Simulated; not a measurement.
All-electron atom: Sg V in [Rn] 5f14 6d2 (the NIST ground configuration). All-electron calculation, Dirac Kohn-Sham, BLYP, spin-unpolarised, spherical densities, finite nucleus; open shells fill j = l - 1/2 first; Fermi nuclear charge, rms radius 5.97 fm (estimated from 0.836 A^(1/3) + 0.57 fm). Program: a radial shooting solver on a logarithmic mesh with Libxc functionals.

Unscreened Slater integrals over Kohn-Sham orbitals (eV). Large and small components are both included. Empty in this configuration: 6d5/2.

| integral | value |
|---|---|
| F0(6d3/2,6d3/2) | 13.241 |
| F2(6d3/2,6d3/2) | 7.1609 |
| F0(6d3/2,5f7/2) | 16.280 |
| F2(6d3/2,5f7/2) | 5.2304 |
| G3(6d3/2,5f7/2) | 1.9288 |
| G5(6d3/2,5f7/2) | 1.5035 |
| F0(6d3/2,5f5/2) | 16.337 |
| F2(6d3/2,5f5/2) | 5.1054 |
| G1(6d3/2,5f5/2) | 2.1545 |
| G3(6d3/2,5f5/2) | 1.7997 |
| F0(6d3/2,6p3/2) | 14.800 |
| F2(6d3/2,6p3/2) | 7.5988 |
| G1(6d3/2,6p3/2) | 9.0671 |
| G3(6d3/2,6p3/2) | 5.6964 |
| F0(6d3/2,6d5/2) | 12.917 |
| F2(6d3/2,6d5/2) | 6.9767 |
| G2(6d3/2,6d5/2) | 6.9512 |
| G4(6d3/2,6d5/2) | 4.6832 |
| F0(5f7/2,5f7/2) | 28.273 |
| F2(5f7/2,5f7/2) | 14.225 |
| F4(5f7/2,5f7/2) | 9.3879 |
| F6(5f7/2,5f7/2) | 6.9356 |
| F0(5f7/2,5f5/2) | 28.640 |
| F2(5f7/2,5f5/2) | 14.409 |
| F4(5f7/2,5f5/2) | 9.5126 |
| G2(5f7/2,5f5/2) | 14.375 |
| G4(5f7/2,5f5/2) | 9.4941 |
| G6(5f7/2,5f5/2) | 7.0166 |
| F0(5f7/2,6p3/2) | 20.247 |
| F2(5f7/2,6p3/2) | 8.1921 |
| G2(5f7/2,6p3/2) | 4.3036 |
| G4(5f7/2,6p3/2) | 3.3406 |
| F0(5f7/2,6d5/2) | 15.601 |
| F2(5f7/2,6d5/2) | 4.7572 |
| F4(5f7/2,6d5/2) | 2.4071 |
| G1(5f7/2,6d5/2) | 1.9392 |
| G3(5f7/2,6d5/2) | 1.6371 |
| G5(5f7/2,6d5/2) | 1.2883 |
| F0(5f5/2,5f5/2) | 29.023 |
| F2(5f5/2,5f5/2) | 14.613 |
| F4(5f5/2,5f5/2) | 9.6552 |
| F0(5f5/2,6p3/2) | 20.360 |
| F2(5f5/2,6p3/2) | 8.0653 |
| G2(5f5/2,6p3/2) | 4.0460 |
| G4(5f5/2,6p3/2) | 3.1717 |
| F0(5f5/2,6d5/2) | 15.652 |
| F2(5f5/2,6d5/2) | 4.6378 |
| F4(5f5/2,6d5/2) | 2.3128 |
| G1(5f5/2,6d5/2) | 1.7674 |
| G3(5f5/2,6d5/2) | 1.5245 |
| G5(5f5/2,6d5/2) | 1.2081 |
| F0(6p3/2,6p3/2) | 17.317 |
| F2(6p3/2,6p3/2) | 9.5198 |
| F0(6p3/2,6d5/2) | 14.314 |
| F2(6p3/2,6d5/2) | 7.1626 |
| G1(6p3/2,6d5/2) | 8.1946 |
| G3(6p3/2,6d5/2) | 5.1628 |
| F0(6d5/2,6d5/2) | 12.623 |
| F2(6d5/2,6d5/2) | 6.8405 |
| F4(6d5/2,6d5/2) | 4.6078 |

The calculation behind this needed 0.2 s of wall time on one thread of Intel Xeon Platinum 8375C. The host was shared with other jobs.
